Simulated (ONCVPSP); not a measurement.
He ONCV: all-electron and pseudo phase curves

| Item | Value |
| --- | --- |
| Element | He (Z = 2) |
| Generator | ONCVPSP 4.0.1 |
| Type | optimised norm-conserving Vanderbilt (ONCV) |
| Functional | PBE |
| Relativity | fully relativistic |
| Frozen core | none |
| Valence charge | 2 |
| Reference configuration | 1s1.5 (charge +0.5) |
| Partial waves | 1s: rc 0.60 bohr, ncon 4, nbas 7, qcut 12.1 1/bohr, 2 projectors, debl 2.9 Ha; p scattering state at 0.03 Ha: rc 0.50 bohr, ncon 3, nbas 8, qcut 14.5 1/bohr, 2 projectors, debl 0.7 Ha |
| Local potential | polynomial inside 0.45 bohr (lpopt 5, dvloc0 -1 Ha) |
| Core correction | none |

Open shells are filled in proportion to 2j + 1.

The phase is arctan(r·R′/R) of the radial function R(r), unwrapped; energies in Ha, scanned from -2 to 5 Ha. A pole is an energy at which the radial function vanishes at the test radius. The pseudo phase is shifted by a multiple of π to meet the all-electron one at the reference energy, and phase errors are pseudo minus all-electron; the curves can meet again beyond the range given. Levels narrower than the energy grid can be missing from the lists of poles.

Task: For each channel, where are the poles, and over which energies does the pseudopotential scatter like the atom?

Result:

| channel | radius (bohr) | reference energy (Ha) | poles, all-electron | poles, pseudo | unbroken range about the reference energy with phases within 0.05 rad | phase error 1 Ha above the reference energy (rad) |
| --- | --- | --- | --- | --- | --- | --- |
| s | 0.61 | -0.98 | none | none | the whole range | -0.000 |
| p3/2 | 0.51 | 0.03 | none | none | the whole range | -0.000 |
| p1/2 | 0.51 | 0.03 | none | none | the whole range | -0.000 |

Phases in the s channel:

| E (Ha) | all-electron | pseudo |
| --- | --- | --- |
| -1.98 | -0.601 | -0.601 |
| -1.80 | -0.650 | -0.650 |
| -1.62 | -0.697 | -0.697 |
| -1.44 | -0.742 | -0.742 |
| -1.26 | -0.785 | -0.785 |
| -1.08 | -0.826 | -0.826 |
| -0.90 | -0.865 | -0.865 |
| -0.72 | -0.903 | -0.903 |
| -0.54 | -0.938 | -0.938 |
| -0.36 | -0.972 | -0.972 |
| -0.18 | -1.004 | -1.004 |
| 0.00 | -1.035 | -1.035 |
| 0.18 | -1.064 | -1.064 |
| 0.36 | -1.092 | -1.092 |
| 0.54 | -1.119 | -1.119 |
| 0.72 | -1.144 | -1.144 |
| 0.90 | -1.168 | -1.168 |
| 1.08 | -1.190 | -1.190 |
| 1.26 | -1.212 | -1.212 |
| 1.44 | -1.233 | -1.233 |
| 1.62 | -1.253 | -1.253 |
| 1.80 | -1.272 | -1.272 |
| 1.98 | -1.290 | -1.290 |
| 2.16 | -1.308 | -1.308 |
| 2.34 | -1.325 | -1.325 |
| 2.52 | -1.341 | -1.341 |
| 2.70 | -1.357 | -1.357 |
| 2.88 | -1.372 | -1.372 |
| 3.06 | -1.386 | -1.386 |
| 3.24 | -1.400 | -1.400 |
| 3.42 | -1.414 | -1.414 |
| 3.60 | -1.427 | -1.427 |
| 3.78 | -1.440 | -1.440 |
| 3.96 | -1.452 | -1.452 |
| 4.14 | -1.464 | -1.464 |
| 4.32 | -1.476 | -1.476 |
| 4.50 | -1.487 | -1.487 |
| 4.68 | -1.498 | -1.498 |
| 4.86 | -1.509 | -1.509 |

The ONCVPSP run behind this took 3 s (wall time) on one thread (processor not recorded).
